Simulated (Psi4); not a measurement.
HAlClFO (SMILES [OH][Al]([F])[Cl]), singlet, geometry from GFN2-xTB (such geometries of metal compounds can be far from the true shape).

Input for Psi4:
```
memory 2 GB

molecule mol {
0 1
Al    0.165795    0.132861   -0.316248
F     1.808627    0.253154   -0.465768
Cl   -0.667113   -0.575583    1.374743
O    -0.768158    0.604371   -1.578109
H    -0.946783    0.944349   -2.442612
}

set {
  basis cc-pvdz
  reference rhf
  freeze_core true
}

energy('fno-ccsd(t)')
print_variables()
```

**Question.** Estimate the total energy that FNO-CCSD(T)/cc-pVDZ run with Psi4 returns for this input.

**Answer.** -877.1000 Eh

**Question.** Estimate the nuclear repulsion energy that FNO-CCSD(T)/cc-pVDZ returns for this input.

**Answer.** 201.2716 Eh

**Question.** Roughly what does it cost on one core?

**Answer.** roughly 12 core-seconds.
